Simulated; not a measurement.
Isolated molecules relaxed with PBE0-D4/def2-TZVP; ΔE leaves out vibrations. CBS: MP2 limit from def2 TZ/QZ plus the TZ coupled-cluster correction, frozen cores. This one scheme is used for every species. Functionals use def2-TZVPP. One conformer a species, not always the lowest.

Consider the formal exchange of groups at the Si–C bond: `C#CC[SiH3]` + `C#CS` → `[SiH3]C#CS` + `C#CC`.

```tsv
level	ΔE (kJ/mol)
CAM-B3LYP-D4	-46.9
CCSD/def2-SVP	-47.6
CCSD(T)/def2-SVP	-48.2
CCSD/def2-TZVPP	-46.5
```

(1) What does CCSD(T)/CBS give? (Best estimate.)

(2) What do rigid-rotor, harmonic-oscillator terms from PBE0-D4/def2-TZVP frequencies (298.15 K, 1 bar) make of the CCSD(T)/CBS value? (Estimate.)

Largest T1 diagnostic among the species: 0.013.

Results:

(1) The calculation gave: -46.1 kJ/mol. The listed levels differ from it by -0.8, -1.5, -2.1, -0.4 kJ/mol.

(2) The program gave: ΔZPE = +2.2 kJ/mol, ΔH = -42.2 kJ/mol, ΔS = 13 J/(mol·K), ΔG = -46.2 kJ/mol. Modes under 50 cm⁻¹ make the entropy rough.

Leaving LDA and LC-ωPBE aside and taking each functional with its dispersion term where it has one, the values, not all of them listed here, spread over 9.3 kJ/mol, from B97M-V to ωB97M-V. LDA lies +5.2 kJ/mol from PBE without D4. In def2-TZVPP, CCSD(T) changes the Hartree–Fock value by +5.5 kJ/mol (the triples alone add −0.3 kJ/mol) and MP2 changes it by +4.0 kJ/mol.

CCSD(T)/CBS has its own doubt, a few kJ/mol and more with outer-core shells, so smaller differences from it don't rank the levels.

Wall times of runs on species here (5 to 10 atoms): CCSD(T)/def2-SVP single point (4 runs), 0.45 to 2.6 s each; CAM-B3LYP-D4/def2-TZVPP single point (4 runs), 0.85 to 2.6 s each; wB97M-V/def2-TZVPP single point (4 runs), 2.6 to 8.5 s each; PBE0-D4/def2-TZVP vibrational analysis (4 runs), 21 s to 1.9 min each. They ran on 2 to 4 threads of AMD EPYC 9R14 or Arm Neoverse V1 (where recorded). Some hosts were shared, so the times are rough. The program was a development build.
